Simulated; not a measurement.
The numbers below are computed, except where a source is named.
Hs4+, configuration [Rn] 5f14 6d4.

Code: a radial shooting solver on a logarithmic mesh with Libxc functionals. Model: Dirac Kohn-Sham, PBE, spin-unpolarised, spherical densities, finite nucleus; open shells are shared between the two j in proportion to 2j + 1; Fermi nuclear charge, rms radius 5.97 fm (estimated from 0.836 A^(1/3) + 0.57 fm).

Energy parts (hartree):
part                        energy
total                  -42857.7212
kinetic                 58840.3595
electron-nucleus      -116365.5542
Hartree                 15318.8666
exchange-correlation     -651.3931

Orbitals (lengths in bohr, moments of r in powers of bohr):
| orbital | occ. | eigenvalue (hartree) | <r^2> | <r^4> |
|---|---|---|---|---|
| 1s1/2 | 2 | -6376.608 | 0.0001601 | 7.873e-08 |
| 2s1/2 | 2 | -1273.927 | 0.002289 | 9.692e-06 |
| 2p1/2 | 2 | -1239.061 | 0.001497 | 5.157e-06 |
| 2p3/2 | 4 | -914.4920 | 0.002647 | 0.00001385 |
| 3s1/2 | 2 | -338.6885 | 0.01503 | 0.0003470 |
| 3p1/2 | 2 | -321.8308 | 0.01319 | 0.0002824 |
| 3p3/2 | 4 | -244.0248 | 0.01917 | 0.0005761 |
| 3d3/2 | 4 | -217.5717 | 0.01409 | 0.0003495 |
| 3d5/2 | 6 | -203.6701 | 0.01562 | 0.0004208 |
| 4s1/2 | 2 | -95.60833 | 0.06781 | 0.006579 |
| 4p1/2 | 2 | -87.47005 | 0.06607 | 0.006393 |
| 4p3/2 | 4 | -65.63830 | 0.09053 | 0.01185 |
| 4d3/2 | 4 | -52.92057 | 0.08657 | 0.01140 |
| 4d5/2 | 6 | -49.25966 | 0.09368 | 0.01329 |
| 4f5/2 | 6 | -32.53097 | 0.08149 | 0.01128 |
| 4f7/2 | 8 | -31.47113 | 0.08465 | 0.01212 |
| 5s1/2 | 2 | -24.85309 | 0.2669 | 0.09905 |
| 5p1/2 | 2 | -21.30207 | 0.2790 | 0.1099 |
| 5p3/2 | 4 | -15.25425 | 0.3808 | 0.2049 |
| 5d3/2 | 4 | -10.07268 | 0.4394 | 0.2849 |
| 5d5/2 | 6 | -9.19952 | 0.4774 | 0.3370 |
| 6s1/2 | 2 | -5.38387 | 1.172 | 1.937 |
| 6p1/2 | 2 | -4.18434 | 1.369 | 2.701 |
| 5f5/2 | 6 | -3.22424 | 0.7330 | 0.9370 |
| 5f7/2 | 8 | -3.05855 | 0.7712 | 1.043 |
| 6p3/2 | 4 | -3.04005 | 1.998 | 5.771 |
| 6d3/2 | 1.6 | -1.68138 | 3.316 | 16.89 |
| 6d5/2 | 2.4 | -1.58372 | 3.659 | 20.51 |

The highest occupied level is 6d5/2 at -43.095 eV. For comparison, the ionisation energy in NIST's Atomic Spectra Database is 51.2 eV (semi-empirical). In exact Kohn-Sham theory the highest level is minus the ionisation energy, but local and semilocal functionals leave it too shallow, through self-interaction and a potential that decays too fast; potentials with the right tail come closer. The density falls to 0.001 e/bohr^3 at r = 3.43 bohr. Summed over all electrons, <r^2> = 47.97 bohr^2, which gives a Langevin (diamagnetic) susceptibility term of -38 x 10^-6 cm^3/mol.

Beside tabulated values, note that spin-unpolarised runs miss the spin-polarisation part of the exchange energy of open shells.

The run behind this took 0.22 s of wall time on one thread (processor not recorded).
